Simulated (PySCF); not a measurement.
Inner-shell spinors of the heavy atoms in SMILES B[C@H]1C=C[Te]C1, C$_{4}$H$_{7}$BTe

Mapped SMILES: `[BH2:1][C@H:2]1[CH:3]=[CH:4][Te:5][CH2:6]1` (H(Xn): hydrogen on atom n). Ha(C6) is cis to B1 on the ring; Hb(C6) is trans to B1 on the ring.

Method: core levels at PBE0/pcJ-1 (dyall-v2z on Te), gas phase, Gaussian nuclear model, structure from PBE0-D3(BJ)/def2-SVP; PySCF 2.14.0.

Spinor energies are not binding energies: they lack relaxation and carry the functional's self-interaction error, while the splittings of deep shells compare well with spectra.

Task: List the spinor energies −ε of Te5 between 25 eV and 9 keV with their spin–orbit splittings (2c X2C, spin–orbit coupling included (SNSO)).

Result: 
| shell | −ε (eV) | splitting (eV) |
| --- | --- | --- |
| 2s | 4880.0 |  |
| 2p1/2 | 4568.7 | 273.99 |
| 2p3/2 | 4294.7 |  |
| 3s | 981.5 |  |
| 3p1/2 | 853.3 | 51.61 |
| 3p3/2 | 801.7 |  |
| 3d3/2 | 576.4 | 10.64 |
| 3d5/2 | 565.7 |  |
| 4s | 171.14 |  |
| 4p1/2 | 126.54 | 9.84 |
| 4p3/2 | 116.69 |  |
| 4d3/2 | 45.12 | 1.51 |
| 4d5/2 | 43.61 |  |

Task: What binding energies does ΔSCF with one localised hole give?

Result: 
```json
{"atom": "Te5", "line": "3d5/2", "binding energy (eV)": "577.27", "−ε less binding energy (eV)": "-11.53", "partner line (eV)": "3d3/2 587.91"}
```

−ε falls short of the binding energy where the functional's self-interaction lifts the orbital by more than relaxation lowers the ion. The partner line adds the orbital splitting. Absolute values are off by a few eV, shifts between compounds are better.

The PySCF run behind this (13 atoms in its input) took 5.5 min on one thread of Arm Neoverse N1, with a peak memory of 1.7 GiB. The host was shared, so the time is rough.
